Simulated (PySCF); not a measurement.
**Dipole response of Cm⁵⁶⁺ (curium, charge +56)**

[Kr] 4d4, high-spin 5D determinant. All numbers are calculated (PySCF 2.14, the non-relativistic Hamiltonian (point nucleus), in an uncontracted even-tempered set (17 s from 8.3 bohr⁻², ratio 2.5; 11 p from 11 bohr⁻², ratio 2.5; 8 d from 11 bohr⁻², ratio 2.5; 4 f from 46 bohr⁻², ratio 2.7; 3 g from 69 bohr⁻², ratio 2.7)). Coupled (time-dependent) response in atomic units; α is the mean over directions.

```
method  mean α (bohr³)               α xx, yy, zz  C₆ (like pair)      S(−4)
   UHF         0.01558  0.01625, 0.01625, 0.01424        0.002496  0.0001431
  PBE0         0.01557  0.01626, 0.01626, 0.01419        0.002487  0.0001441
```

S(−4) is the Cauchy moment in α(ω) = α(0) + S(−4) ω² + …

Spin-orbit coupling is absent.

α(iu) at UHF:

```json
{"u (hartree)": "0", "α(iu) (bohr³)": "0.01558"}
{"u (hartree)": "1.00", "α(iu) (bohr³)": "0.01544"}
{"u (hartree)": "2.00", "α(iu) (bohr³)": "0.01504"}
{"u (hartree)": "4.00", "α(iu) (bohr³)": "0.01365"}
{"u (hartree)": "6.00", "α(iu) (bohr³)": "0.01192"}
{"u (hartree)": "8.00", "α(iu) (bohr³)": "0.01026"}
{"u (hartree)": "10.0", "α(iu) (bohr³)": "0.008838"}
{"u (hartree)": "15.0", "α(iu) (bohr³)": "0.006350"}
{"u (hartree)": "20.0", "α(iu) (bohr³)": "0.004903"}
{"u (hartree)": "30.0", "α(iu) (bohr³)": "0.003405"}
{"u (hartree)": "50.0", "α(iu) (bohr³)": "0.002188"}
```

A single London oscillator, α(iu) = α/(1 + u²/ω²), gives C₆ = (3/4) ω α². Matching the computed C₆ needs ω = 4 × 0.002496 / (3 × 0.01558²) = 13.7 hartree.

For an ion, C₆ is the dispersion term alone; charge-induced terms of lower order in 1/R come first.

The components differ because the open shell of this determinant is not spherical; for a pure term their mean is the scalar polarisability.

A non-relativistic calculation at this Z misses sizeable relativistic shifts. Spin-orbit coupling is strong in this species (close to jj coupling), so the high-spin LS determinant is a model state, not a physical level.
